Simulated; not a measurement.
The radon ion Rn3+, configuration [Xe] 4f14 5d9 6s1.5 6p4.5 (fractional occupations, a model configuration). Method: scalar-relativistic Kohn-Sham, PBE, spin-polarised, spherical densities, point nucleus; open shells are filled with parallel spins first (spin-orbit coupling, left out, can overturn this in heavy ions); computed with a radial shooting solver on a logarithmic mesh with Libxc functionals.

Normalised radial functions P(r) = r R(r), r in bohr:

r	5d up	5d down	6s up
0.001905	0.0001	0.0001	0.0747
0.002217	0.0001	0.0001	0.0812
0.002561	0.0002	0.0002	0.0874
0.002981	0.0003	0.0003	0.0937
0.003443	0.0004	0.0004	0.0994
0.004008	0.0007	0.0007	0.1046
0.004666	0.0010	0.0010	0.1086
0.005388	0.0014	0.0014	0.1108
0.006273	0.0022	0.0022	0.1109
0.007245	0.0031	0.0032	0.1082
0.008434	0.0047	0.0047	0.1016
0.00974	0.0068	0.0068	0.0912
0.01134	0.0099	0.0100	0.0751
0.0131	0.0143	0.0143	0.0545
0.01524	0.0207	0.0208	0.0269
0.01761	0.0293	0.0294	-0.0044
0.0205	0.0418	0.0419	-0.0416
0.02367	0.0579	0.0581	-0.0788
0.02756	0.0805	0.0808	-0.1165
0.03208	0.1100	0.1104	-0.1479
0.03705	0.1453	0.1458	-0.1660
0.04313	0.1903	0.1910	-0.1669
0.04981	0.2395	0.2404	-0.1453
0.05799	0.2954	0.2965	-0.0961
0.06697	0.3470	0.3482	-0.0262
0.07796	0.3913	0.3927	0.0634
0.09004	0.4128	0.4143	0.1487
0.1048	0.4004	0.4018	0.2170
0.1211	0.3433	0.3445	0.2392
0.1409	0.2273	0.2280	0.1998
0.1641	0.0561	0.0562	0.0929
0.1895	-0.1411	-0.1417	-0.0527
0.2206	-0.3531	-0.3545	-0.2115
0.2547	-0.5155	-0.5174	-0.3156
0.2966	-0.5979	-0.5999	-0.3269
0.3425	-0.5569	-0.5586	-0.2228
0.3987	-0.3758	-0.3765	-0.0118
0.4605	-0.0922	-0.0916	0.2256
0.5361	0.2750	0.2771	0.4292
0.6191	0.6231	0.6263	0.5023
0.7207	0.9208	0.9244	0.4089
0.8323	1.0870	1.0904	0.1687
0.969	1.1187	1.1211	-0.1808
1.128	1.0185	1.0190	-0.5325
1.303	0.8418	0.8401	-0.7842
1.517	0.6215	0.6177	-0.9106
1.752	0.4225	0.4179	-0.8904
2.039	0.2515	0.2476	-0.7523
2.355	0.1367	0.1342	-0.5623
2.741	0.0623	0.0613	-0.3588
3.166	0.0255	0.0252	-0.2037
3.686	0.0083	0.0083	-0.0957
4.257	0.0024	0.0024	-0.0395
4.955	0.0005	0.0005	-0.0126
5.723	0.0001	0.0001	-0.0034
6.662	0.0000	0.0000	-0.0007

5d up: eigenvalue -84.016 eV, 2 radial nodes at r = 0.171, 0.479 bohr, <r> = 1.05 bohr, 90 % of the charge inside 1.55 bohr. 5d down: eigenvalue -82.733 eV, 2 radial nodes at r = 0.171, 0.479 bohr, <r> = 1.05 bohr, 90 % of the charge inside 1.54 bohr. 6s up: eigenvalue -54.804 eV, 5 radial nodes at r = 0.0173, 0.0702, 0.180, 0.402, 0.898 bohr, <r> = 1.73 bohr, 90 % of the charge inside 2.46 bohr.

Cost: the run behind this needed 0.32 s on one thread (processor not recorded).
